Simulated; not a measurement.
Results of a calculation; reference values are marked as such.
The francium ion Fr2+, configuration [Xe] 4f14 5d9 6s2 6p6 (not the ground configuration).

Code: a radial shooting solver on a logarithmic mesh with Libxc functionals. Model: Dirac Kohn-Sham, revPBE, spin-unpolarised, spherical densities, finite nucleus; open shells fill j = l - 1/2 first; Fermi nuclear charge, rms radius 5.6951 fm.

Energy parts (eV):
| part | energy |
|---|---|
| total | -661677.22 |
| kinetic | 787748.89 |
| electron-nucleus | -1686626.49 |
| Hartree | 248967.48 |
| exchange-correlation | -11767.10 |

Orbitals (lengths in bohr, moments of r in powers of bohr; r(90%) holds 90 % of the orbital's charge):
| orbital | occ. | eigenvalue (eV) | r(90%) | small-component weight |
|---|---|---|---|---|
| 1s1/2 | 2 | -101126.5 | 0.0273 | 1.12e-01 |
| 2s1/2 | 2 | -18502.60 | 0.0969 | 2.61e-02 |
| 2p1/2 | 2 | -17820.25 | 0.0843 | 2.62e-02 |
| 2p3/2 | 4 | -14911.67 | 0.0970 | 2.26e-02 |
| 3s1/2 | 2 | -4581.088 | 0.236 | 8.87e-03 |
| 3p1/2 | 2 | -4268.966 | 0.227 | 8.83e-03 |
| 3p3/2 | 4 | -3608.959 | 0.251 | 7.78e-03 |
| 3d3/2 | 4 | -3100.556 | 0.226 | 7.67e-03 |
| 3d5/2 | 6 | -2962.993 | 0.233 | 7.40e-03 |
| 4s1/2 | 2 | -1125.807 | 0.502 | 3.14e-03 |
| 4p1/2 | 2 | -987.2067 | 0.507 | 3.04e-03 |
| 4p3/2 | 4 | -820.2300 | 0.557 | 2.64e-03 |
| 4d3/2 | 4 | -595.5412 | 0.572 | 2.43e-03 |
| 4d5/2 | 6 | -564.4600 | 0.587 | 2.33e-03 |
| 4f5/2 | 6 | -270.7430 | 0.617 | 1.98e-03 |
| 4f7/2 | 8 | -263.1154 | 0.626 | 1.94e-03 |
| 5s1/2 | 2 | -243.1083 | 1.06 | 9.37e-04 |
| 5p1/2 | 2 | -191.9922 | 1.12 | 8.49e-04 |
| 5p3/2 | 4 | -155.8530 | 1.24 | 7.20e-04 |
| 5d3/2 | 4 | -81.4665 | 1.47 | 5.39e-04 |
| 5d5/2 | 5 | -76.3322 | 1.52 | 5.11e-04 |
| 6s1/2 | 2 | -45.8546 | 2.43 | 2.10e-04 |
| 6p1/2 | 2 | -32.2215 | 2.78 | 1.62e-04 |
| 6p3/2 | 4 | -26.7716 | 3.11 | 1.30e-04 |

The highest occupied level is 6p3/2 at -26.772 eV. The electron density at the nucleus is 4.09e+06 e/bohr^3. Summed over all electrons, <r^2> = 58.60 bohr^2, which gives a Langevin (diamagnetic) susceptibility term of -46.4 x 10^-6 cm^3/mol.

Run time: the calculation behind this took 0.16 s of wall time on one thread (processor not recorded).
